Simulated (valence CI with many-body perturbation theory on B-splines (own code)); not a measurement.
Values are calculated unless marked as measured or tabulated.
## From CI to CI+MBPT in Rg77+

Level of theory: configuration interaction combined with many-body perturbation theory (CI+MBPT): six valence electrons over a frozen Dirac-Fock core [Ar] 3d10, a basis of 9 s, 9 p, 8 d, 6 f, 3 g, 1 h functions for each j, with the one-electron correlation potential Σ1 (screened to all orders), the two-electron term Σ2, the three-electron term Σ3, Breit, model QED; selected single and double excitations, second order for the rest, scaled by the run's own slope (own B-spline code, finite nucleus).

No measured spectrum was set against this ion. As an estimate, large intervals hold to a few tenths of a per cent, small ones and those within an open d or f shell to about a per cent. Among the levels kept, up to 740 cm⁻¹ of a level comes from second order outside the variational space, and about a tenth of that is noise between levels of different J, which matters for small intervals. The start configuration was taken from a lighter ion of the sequence.

Each rung adds one term. CI alone is the Dirac-Coulomb CI over the frozen core; QED comes last and gives the full result, which names the levels. Energies are above (4s^2 4p1/2^2 4p3/2^2) J=2 on the same rung, in Ry.

Levels are named by their leading jj configuration (3d3/2^4 stands for four electrons in 3d with j = 3/2), which in mixed levels can hold well under half, so a name can repeat and another be missing.

```csv
Level,CI alone,+ Σ1,+ Σ2,+ Σ3,+ Breit,Full
(4s^2 4p1/2^2 4p3/2^2) J=0,1.157,1.157,1.146,1.142,1.162,1.162
(4s^2 4p1/2^2 4p3/2 4d3/2) J=2,21.871,21.836,21.806,21.809,21.799,21.659
(4s^2 4p1/2^2 4p3/2 4d3/2) J=0,22.254,22.219,22.189,22.192,22.206,22.066
(4s^2 4p1/2^2 4p3/2 4d3/2) J=1,22.413,22.379,22.340,22.341,22.334,22.194
(4s^2 4p1/2^2 4p3/2 4d3/2) J=3,22.445,22.410,22.378,22.378,22.351,22.212
(4s^2 4p1/2^2 4p3/2 4d5/2) J=4,34.037,34.024,33.991,33.994,33.791,33.676
(4s^2 4p1/2^2 4p3/2 4d5/2) J=2,34.721,34.708,34.647,34.648,34.457,34.341
(4s^2 4p1/2^2 4p3/2 4d5/2) J=3,36.037,36.024,35.919,35.914,35.715,35.599
(4s^2 4p1/2^2 4p3/2 4d5/2) J=1,36.529,36.516,36.429,36.422,36.249,36.132
(4s^2 4p1/2^2 4d3/2^2) J=2,44.183,44.114,44.053,44.057,44.034,43.754
(4s^2 4p1/2^2 4d3/2^2) J=0,45.422,45.353,45.280,45.280,45.287,45.008
(4s^2 4p1/2^2 4d3/2 4d5/2) J=3,56.760,56.715,56.633,56.635,56.420,56.175
(4s^2 4p1/2^2 4d3/2 4d5/2) J=4,56.953,56.912,56.846,56.847,56.606,56.377
(4s^2 4p1/2^2 4d3/2 4d5/2) J=2,57.329,57.284,57.188,57.189,56.981,56.733
(4s^2 4p1/2^2 4d3/2 4d5/2) J=1,57.729,57.681,57.569,57.570,57.392,57.136
(4s^2 4p1/2^2 4p3/2 4f5/2) J=3,58.757,58.732,58.640,58.611,58.345,58.186
(4s^2 4p1/2^2 4p3/2 4f5/2) J=2,59.109,59.086,58.998,58.967,58.702,58.547
(4s^2 4p1/2^2 4p3/2 4f5/2) J=1,59.319,59.297,59.216,59.183,58.933,58.785
(4s^2 4p1/2^2 4p3/2 4f5/2) J=4,60.031,60.004,59.886,59.851,59.561,59.389
(4s^2 4p1/2^2 4p3/2 4f7/2) J=5,62.948,62.943,62.875,62.841,62.431,62.296
(4s^2 4p1/2^2 4p3/2 4f7/2) J=3,62.968,62.963,62.891,62.857,62.470,62.334
(4s^2 4p1/2^2 4p3/2 4f7/2) J=4,63.114,63.106,63.038,63.001,62.613,62.473
(4s^2 4p1/2^2 4p3/2 4f7/2) J=2,63.979,63.973,63.896,63.854,63.488,63.352
(4s^2 4p1/2 4p3/2^3) J=1,65.951,66.016,66.082,66.083,65.390,65.390
(4s^2 4p1/2 4p3/2^3) J=2,66.519,66.583,66.642,66.639,65.933,65.933
(4s^2 4p1/2^2 4d5/2^2) J=4,70.475,70.450,70.295,70.290,69.888,69.658
(4s^2 4p1/2^2 4d5/2^2) J=2,70.767,70.741,70.590,70.587,70.212,69.980
(4s^2 4p1/2^2 4d5/2^2) J=0,71.858,71.832,71.678,71.672,71.329,71.096
(4s^2 4p1/2^2 4d3/2 4f5/2) J=4,80.058,80.001,79.928,79.905,79.603,79.315
(4s^2 4p1/2^2 4d3/2 4f5/2) J=2,80.534,80.477,80.381,80.355,80.078,79.790
(4s^2 4p1/2^2 4d3/2 4f5/2) J=3,81.526,81.469,81.343,81.306,81.020,80.732
```

How does the ionisation energy move along the ladder, and which term matters most?

CI alone 6348.7, + Σ1 6350.5, + Σ2 6351.5, + Σ3 6350.7, + Breit 6344.2, + QED 6342.6 eV. The largest step is Breit, -6.6 eV.

The calculation behind this needed 12 min of wall time on one thread of Intel Xeon at 2.3 GHz. The host was shared, so the time is rough.
